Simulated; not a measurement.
In(H)2(Me)(PH3) (CH₈InP), SMILES P.[CH3][InH2] (of its parts, which are bonded in the computed structure), neutral, multiplicity 1.

Geometry optimised at B3LYP-D3(BJ)/def2-SVP. The structure was generated by enumeration; whether it is a known compound was not checked. The def2 effective core potentials stand for the cores of In; spin–orbit coupling is left out.

Two levels are set side by side: PBE/def2-SVPD and CAM-B3LYP/def2-SVPD. Energy differences of separate SCF runs at the same geometry; the states with an electron removed or added have multiplicity 2 and 2. Differences are taken from unrounded values.

```csv
quantity,CAM-B3LYP,PBE,PBE minus CAM-B3LYP
vertical ionisation energy (eV),9.16,8.87,-0.29
vertical singlet–triplet gap (eV),5.59,5.09,-0.49
```
